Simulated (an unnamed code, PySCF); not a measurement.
C₃H₁₂GaN, neutral, multiplicity 1. Atoms are numbered in the order given.

```xyz
17

Ga     0.0000     0.0000     0.2179
C     -1.7192     0.9926     0.5029
H     -1.6921     2.0082     0.0717
H     -1.9213     1.1092     1.5814
H     -2.5852     0.4613     0.0717
C      1.7192     0.9926     0.5029
H      1.6921     2.0082     0.0717
H      2.5852     0.4613     0.0717
H      1.9213     1.1092     1.5814
C      0.0000    -1.9852     0.5029
H      0.0000    -2.2185     1.5814
H      0.8931    -2.4695     0.0717
H     -0.8931    -2.4695     0.0717
N      0.0000     0.0000    -1.9874
H      0.8248    -0.4762    -2.3568
H      0.0000     0.9524    -2.3568
H     -0.8248    -0.4762    -2.3568
```

Geometry: B3LYP-D3(BJ)/def2-SVP. The isomer is the one that the SMILES or the coordinates give; other isomers of the formula were not compared.

Vertical ionisation energy (IE) and electron affinity (EA) in eV. Rows of orbital energies are one-electron estimates. Where ΔSCF, EOM or ADC give a negative EA the extra electron is unbound and the value depends on the basis.

```json
[
 {"level": "−ε(HOMO), −ε(LUMO), CAM-B3LYP/def2-TZVP (PySCF)", "IE": "8.07", "EA": "-0.71"},
 {"level": "−ε(HOMO), −ε(LUMO), PBE/def2-TZVP (PySCF)", "IE": "5.50", "EA": "0.84"},
 {"level": "ΔSCF, CAM-B3LYP/def2-SVPD (unnamed code), final states of multiplicity 2 and 2", "IE": "8.84", "EA": "-0.80"},
 {"level": "ΔSCF, PBE/def2-SVPD (unnamed code), final states of multiplicity 2 and 2", "IE": "8.39", "EA": "-0.53"}
]
```

### Question
What vertical singlet–triplet gap does ΔSCF give with CAM-B3LYP/def2-SVPD (unnamed code) and with PBE/def2-SVPD (unnamed code)? (The exact figures need the calculation; the answer reports its results.)

### Answer
5.91 and 5.19 eV (triplet above singlet where positive).
